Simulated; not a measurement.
Consider the ligand exchange at the Sn–N bond: `CC(C)(C)[NH][Sn]([Cl])([Cl])[Cl]` + `CC(C)N` → `CC(C)[NH][Sn]([Cl])([Cl])[Cl]` + `CC(C)(C)N`.

Isolated molecules relaxed with PBE0-D4/def2-TZVP; ΔE leaves out vibrations. CCSD(T)/CBS is the MP2 limit (def2-TZVPP, def2-QZVPP) plus CCSD(T) − MP2 in def2-TZVPP, frozen cores. DFT in def2-TZVPP. B3LYP here is the variant with VWN-RPA as its local correlation; programs differ in this. HSE06 is defined as in plane-wave codes. def2 core potentials past Kr. For Sn outer-core shells are correlated without core-valence functions, which leaves a few kJ/mol of doubt a bond. Each species was taken in one conformer, which may not be the lowest.

| level | ΔE (kJ/mol) | difference from CCSD(T)/CBS |
| --- | --- | --- |
| r2SCAN-D4 | 1.1 | -1.7 |
| r2SCANh-D4 | 1.2 | -1.6 |
| HSE06-D4 | 1.9 | -0.9 |
| CAM-B3LYP-D4 | 1.9 | -0.9 |
| revPBE | -3.2 | -6.0 |
| r2SCAN | 0.0 | -2.8 |
| B3LYP | -2.2 | -5.0 |
| r2SCAN0 | 0.1 | -2.7 |
| BHLYP | -1.5 | -4.3 |
| LC-ωPBE | -0.1 | -2.9 |
| MP2/def2-SVP | 5.9 | 3.1 |
| CCSD/def2-SVP | 4.7 | 1.9 |
| CCSD(T)/def2-SVP | 5.4 | 2.6 |
| SCS-MP2/def2-TZVPP | 1.9 | -0.9 |
| SCS-MP2/def2-QZVPP | 2.2 | -0.6 |
| HF/CBS(def2) | -2.8 | -5.6 |
| CCSD(T)/CBS | 2.8 | 0 |

Largest T1 diagnostic among the species: 0.011.

In def2-TZVPP, CCSD(T) changes the Hartree–Fock value by +5.0 kJ/mol (the triples alone add +0.9 kJ/mol) and MP2 changes it by +5.9 kJ/mol. The D4 term adds +4.5 kJ/mol with B3LYP and +2.8 kJ/mol with PBE0; it sums over pairs of atoms, weighted by their polarisabilities, and B3LYP, whose exchange is more repulsive, gets the larger term. Leaving LDA and LC-ωPBE aside and taking each functional with its dispersion term where it has one, the values, not all of them listed here, spread over 2.8 kJ/mol, from B2PLYP to BHLYP-D4. LDA lies +3.6 kJ/mol from PBE without D4.

CCSD(T)/CBS has its own doubt, a few kJ/mol and more with outer-core shells, so smaller differences from it don't rank the levels.

Wall-clock times of runs on species here (13 to 19 atoms): PBE0-D4/def2-TZVPP single point (4 runs), 2.2 to 6.5 s each on 4 to 6 threads, plus one NVIDIA H100 GPU for 2 of the runs; r2SCAN-D4/def2-TZVPP single point (4 runs), 3.6 to 6.5 s each on 4 to 6 threads, plus one NVIDIA H100 GPU for 2 of the runs; HSE06-D4/def2-TZVPP single point, 7 s on 4 threads; PBE0-D4/def2-TZVP vibrational analysis (3 runs), 1.7 to 5.1 min each on 4 threads, plus one NVIDIA H100 GPU for one of the runs. They ran on AMD EPYC 7R13 or Arm Neoverse V2 (where recorded). Some hosts and some GPUs were shared with other jobs. The program was a development build.
